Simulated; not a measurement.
Computed with an electronic-structure code on PBE0-D4/def2-TZVP structures; ΔE is electronic, products minus reactants. CCSD(T)/CBS adds triple-zeta CCSD(T) − MP2 to the extrapolated MP2 energy (def2 sets, frozen cores). This one scheme is used for every species. DFT in def2-TZVPP. Each species was taken in one conformer, which may not be the lowest.

Reaction (cleavage of the Si–B bond): `CB[SiH2]S` + dimethylamine → `CN(C)[SiH2]S` + `BC`

`CB[SiH2]S`:

```xyz
11

C    -0.426    1.309   -1.167
B     0.712    0.733   -0.291
Si    0.536   -0.913    0.860
S    -1.439   -1.720    0.604
H    -0.089    1.878   -2.036
H    -0.902    2.050   -0.498
H    -1.215    0.611   -1.452
H     1.757    1.321   -0.226
H     0.779   -0.590    2.296
H     1.562   -1.924    0.470
H    -1.274   -2.758    1.440
```

`CNC`:

Z-matrix (Å, degrees):
```
C
N 1 1.445
H 1 1.094 2 109.4
H 1 1.092 2 110.0 3 117.9
H 1 1.104 2 114.0 3 -120.2
C 2 1.445 1 112.8 3 65.3
H 2 1.011 1 109.8 3 -171.9
H 6 1.104 2 114.0 1 54.9
H 6 1.094 2 109.4 1 -65.3
H 6 1.092 2 110.0 1 176.8
```

`CN(C)[SiH2]S`:

```xyz
14

C     1.084   -0.204    1.194
N     0.236    0.381    0.182
C    -0.966    0.979    0.710
Si    0.328   -0.153   -1.439
S    -0.397   -2.133   -1.870
H     1.996   -0.602    0.744
H     0.589   -1.024    1.734
H     1.377    0.554    1.930
H    -1.552    1.432   -0.093
H    -0.716    1.771    1.426
H    -1.605    0.251    1.231
H    -0.441    0.824   -2.249
H     1.755   -0.250   -1.828
H    -1.690   -1.825   -1.673
```

`BC`:

Cartesian coordinates in Å:
```
B 0.103 -0.862 0.137
C -0.137 0.639 -0.154
H -0.455 -1.411 1.045
H 0.902 -1.492 -0.497
H -1.105 1.027 0.169
H 0.615 1.145 0.479
H 0.077 0.955 -1.177
```

```tsv
level	ΔE (kJ/mol)	difference from CCSD(T)/CBS
r2SCAN-D4	-70.8	5.2
PBE0-D4	-65.1	10.9
ωB97X-V	-72.9	3.1
ωB97M-V	-78.1	-2.1
r2SCAN	-69.4	6.6
HF/def2-TZVPP	-79.7	-3.7
CCSD/def2-TZVPP	-75.7	0.3
CCSD(T)/def2-TZVPP	-76.1	-0.1
HF/def2-QZVPP	-81.0	-5.0
SCS-MP2/def2-QZVPP	-84.9	-8.9
CCSD(T)/CBS	-76.0	0
```

Largest T1 diagnostic among the species: 0.011.

The D4 term adds −6.0 kJ/mol with B3LYP and −3.5 kJ/mol with PBE0; it sums over pairs of atoms, weighted by their polarisabilities, and B3LYP, whose exchange is more repulsive, gets the larger term. From PBE to PBE0 (25 % exact exchange), in def2-TZVPP and without D4, ΔE moves by −4.6 kJ/mol.

B3LYP here is the variant with VWN-RPA as its local correlation; programs differ in this.

CCSD(T)/CBS has its own doubt, a few kJ/mol and more with outer-core shells, so smaller differences from it don't rank the levels.

Wall times of runs on species here (7 to 14 atoms): PBE0-D4/def2-TZVPP single point (4 runs), 1.3 to 4 s each on 2 to 4 threads; B97M-V/def2-TZVPP single point (3 runs), 3.1 to 12 s each on 2 threads; wB97X-V/def2-TZVPP single point (4 runs), 3.7 to 11 s each on 2 to 4 threads; wB97M-V/def2-TZVPP single point (4 runs), 3.8 to 16 s each on 2 to 4 threads; MP2/def2-QZVPP single point (3 runs), 12 to 34 s each on 2 to 4 threads; CCSD(T)/def2-TZVPP single point (4 runs), 7 s to 14 min each on 2 to 4 threads. The processor was Arm Neoverse V2 (where recorded). Some hosts were shared, and the program was a development build.
